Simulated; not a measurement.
H2Si2, SMILES `[Si]=[SiH2]` (charge 0, multiplicity 1).

Cartesian coordinates (Å):
```xyz
4

Si     2.0622     0.0221     0.0095
Si    -0.1362    -0.0468    -0.0007
H     -0.9249    -1.3033    -0.0052
H     -1.0024     1.1576    -0.0037
```
Charge 0, spin multiplicity 1.

Frozen-core energies in cc-pVDZ from the program at a geometry from B3LYP-D3(BJ)/def2-TZVP; the HF reference has <S^2> = 0.00 and the T1 diagnostic is 0.020.

```csv
level,energy (Ha)
HF,-578.91964
MP2,-579.09082
CCSD,-579.13120
CCSD(T),-579.14003
```

Question: Estimate the energies of CCSDT, CCSDT(Q) and CCSDTQ, and give each level's difference from CCSDTQ.

Answer: 
```
level     energy (Ha)  difference from CCSDTQ (mHa)
--------  -----------  ----------------------------
MP2        -579.09082                         51.41
CCSD       -579.13120                         11.03
CCSD(T)    -579.14003                          2.19
CCSDT      -579.14148                          0.75
CCSDT(Q)   -579.14218                          0.05
CCSDTQ     -579.14223                          0.00
```
